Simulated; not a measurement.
The numbers below are computed, except where a source is named.
Initial-state core-level shifts of the mendelevium ion Md3+ when its valence configuration changes from [Rn] 5f12. Code: a radial shooting solver on a logarithmic mesh with Libxc functionals. Model: Dirac Kohn-Sham, PBEsol, spin-unpolarised, spherical densities, point nucleus; open shells fill j = l - 1/2 first. Shifts are changes of the shell-averaged eigenvalues in eV (positive: less bound).

valence,2s,3d,6s,6p
5f10 7s2,-16.983,-17.784,-12.458,-10.117
5f11.5 7s0.5,-4.027,-4.207,-3.061,-2.504
5f11.5 7p0.5,-4.536,-4.716,-3.572,-2.986
5f10.5 6d1 7s0.5,-10.132,-10.755,-7.007,-5.506
5f11 7s1,-8.207,-8.581,-6.165,-5.030
5f11.5 6d0.5,-2.916,-3.115,-1.964,-1.508
5f11 6d1,-5.906,-6.318,-3.924,-3.003
5f10.5 7s1.5,-12.528,-13.110,-9.300,-7.569
5f11 7p1,-9.212,-9.586,-7.167,-5.972

Run times: 10 timed runs behind this needed 0.21 to 0.23 s of wall time each (median 0.21 s), on one thread (processor not recorded).
